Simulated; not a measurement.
Results of a calculation; reference values are marked as such.
The nitrogen ion N3+, configuration [He] 2s2. Code: a radial shooting solver on a logarithmic mesh with Libxc functionals. Model: scalar-relativistic Kohn-Sham, PBEsol, spin-polarised, spherical densities, point nucleus.

Local quantities along the radius. ELF = 1/(1 + alpha^2) is the electron localisation function; alpha = (tau - tau_W)/tau_unif compares the Pauli kinetic energy density with that of the uniform gas (summed over spins). tau is taken from the large components.

| r (bohr) | ELF | alpha |
|---|---|---|
| 0.008781 | 1.000 | 2.780e-06 |
| 0.01073 | 1.000 | 4.205e-06 |
| 0.0131 | 1.000 | 6.427e-06 |
| 0.01587 | 1.000 | 9.759e-06 |
| 0.01939 | 1.000 | 0.00001527 |
| 0.02368 | 1.000 | 0.00002424 |
| 0.02892 | 1.000 | 0.00003916 |
| 0.03533 | 1.000 | 0.00006456 |
| 0.04315 | 1.000 | 0.0001091 |
| 0.0527 | 1.000 | 0.0001898 |
| 0.06386 | 1.000 | 0.0003340 |
| 0.07799 | 1.000 | 0.0006278 |
| 0.09526 | 1.000 | 0.001244 |
| 0.1164 | 1.000 | 0.002630 |
| 0.1421 | 1.000 | 0.006018 |
| 0.1736 | 1.000 | 0.01519 |
| 0.212 | 0.998 | 0.04322 |
| 0.2569 | 0.982 | 0.1349 |
| 0.3138 | 0.794 | 0.5086 |
| 0.3832 | 0.200 | 1.998 |
| 0.4681 | 0.036 | 5.167 |
| 0.5717 | 0.058 | 4.045 |
| 0.6983 | 0.469 | 1.064 |
| 0.8529 | 0.963 | 0.1947 |
| 1.033 | 0.999 | 0.03594 |
| 1.262 | 1.000 | 0.005942 |
| 1.542 | 1.000 | 0.0008969 |
| 1.883 | 1.000 | 0.0001148 |
| 2.3 | 1.000 | 0.00001143 |
| 2.809 | 1.000 | 8.207e-07 |
| 3.431 | 1.000 | 3.916e-08 |

On this mesh the ELF has minima near r = 0.52 bohr, which separate the shells.

The run behind this took 0.08 s of wall time on one thread of Arm Neoverse N1. The host was shared with other jobs, which can slow a run.
